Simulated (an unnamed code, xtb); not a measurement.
**C4H2FNO3: 5 structures ranked**

5 gas-phase structures of C4H2FNO3, from a drawn sample of its isomers (lower ones may exist). Each was relaxed with GFN2-xTB:

A. `N#C[C@@H]1OC(=O)O[C@@H]1F`, a singlet
B. `O=COc1coc(F)n1`, a singlet
C. `O=C(O)c1cnc(F)o1`, a singlet
D. `N#C[C@]1(F)COC(=O)O1`, a singlet
E. `O=COc1ncoc1F`, a singlet

Problem. Estimate their order in r2SCAN-D4/def2-SVP energy at these geometries, lowest first.

Solution. Calculated order at r2SCAN-D4/def2-SVP: C (0.0), A (14.7), D (15.7), B (16.3), E (24.6) kcal/mol. Less than 1 kcal/mol parts D and B, so the order within that pair means little.

Energies above the lowest of each column, in kcal/mol; the last columns are at PBE-D3(BJ)/def2-SVP geometries and were run for some of them only (a dash: not run or not comparable):

| structure | GFN2-xTB | HF/STO-3G | r2SCAN-D4/def2-SVP | PBE-D3(BJ)/def2-SVP | CCSD(T)/def2-SVP + ΔMP2/def2-TZVPP |
| --- | --- | --- | --- | --- | --- |
| C | 0.0 | 19.1 | 0.0 | 0.0 | 0.0 |
| A | 17.5 | 0.2 | 14.7 | 14.9 | 4.0 |
| D | 18.7 | 0.0 | 15.7 | 16.0 | – |
| B | 5.6 | 23.0 | 16.3 | 15.0 | 16.1 |
| E | 12.4 | 26.7 | 24.6 | – | – |

CCSD(T)/def2-SVP + ΔMP2/def2-TZVPP puts C lowest of those it was run on; HF/STO-3G picks D. Flexible structures stand in one conformer each, not always the lowest. Frequencies (GFN2-xTB) were run for A, B, C alone. ΔMP2 is the change of the MP2 energy from the smaller to the larger basis.

Over these structures GFN2-xTB departs from r2SCAN-D4/def2-SVP by 6.4 kcal/mol on average once a common shift is removed. The r2SCAN-D4/def2-SVP energy: about 1.9 s on a shared host (unnamed code).

Hardware used for the timed runs behind this: 4 threads of Arm Neoverse V1. The machines were shared with other jobs. The unnamed code was a development build.
